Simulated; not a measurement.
Harmonic frequencies (cm⁻¹) at PBE0-D4/def2-TZVP from the program: 150, 169, 247, 342, 464, 482, 566, 728, 813, 848, 967, 992, 1045, 1116, 1230, 1348, 1438, 1613, 1682, 2573, 2646, 3164, 3643, 3771.

Each molecule was computed in one conformer, which needn't be the lowest.

Problem. Which molecule is it?
A. `P[SiH2]CCl`
B. `BC(=N)CF`
C. `B/C=C(/N)F`
D. `C=NB(C)F`

Solution. C.

Wall-clock times of runs on species here: PBE0-D4/def2-TZVP vibrational analysis (4 runs), 2.3 to 5.1 min each. They ran on 2 threads of various AMD EPYC, Arm Neoverse and Intel Xeon processors. Shared hosts; development build.
